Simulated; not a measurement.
Reactions of GeH7NOSi, SMILES `N[SiH2][O][GeH3]`.

Program: an electronic-structure code. Geometries: PBE0-D4/def2-TZVP. ΔE: electronic, gas phase. CCSD(T)/CBS is the MP2 limit (def2-TZVPP, def2-QZVPP) plus CCSD(T) − MP2 in def2-TZVPP, frozen cores. This one scheme is used for every species. def2 core potentials past Kr. For Ge, In outer-core shells are correlated without core-valence functions, which leaves a few kJ/mol of doubt a bond. Scalar relativity is left out up to krypton. One conformer a species, not always the lowest.

Problem. Order these by ΔE at CCSD(T)/CBS, lowest first. (An estimate is asked.)
A. `N[SiH2][O][GeH3]` + `[AlH2][SH]` → `N[SiH2][S][AlH2]` + `[OH][GeH3]`
B. `N[SiH2][O][GeH3]` + `[InH3]` → `N[SiH2][InH2]` + `[OH][GeH3]`
C. `N[SiH2][O][GeH3]` + `N[SiH](Cl)Cl` → `N[SiH2][Si](N)(Cl)Cl` + `[OH][GeH3]`
D. `N[SiH2][O][GeH3]` + `CC#C[SiH3]` → `CC#[C][GeH3]` + `N[SiH2]O[SiH3]`
E. `N[SiH2][O][GeH3]` + `N[Si](O)(F)F` → `N[SiH2]O[Si](N)(F)F` + `[OH][GeH3]`

Solution. D (-11.9 kcal/mol), E (-1.2 kcal/mol), A (+11.8 kcal/mol), B (+24.2 kcal/mol), C (+30.6 kcal/mol).

Largest T1 diagnostic: 0.014, for `[InH3]`.

Wall times of runs on species here: PBE0-D4/def2-TZVP vibrational analysis (9 runs), 11 s to 3.6 min each. They ran on 2 to 4 threads of various AMD EPYC, Arm Neoverse and Intel Xeon processors (where recorded). Some shared hosts; development build.
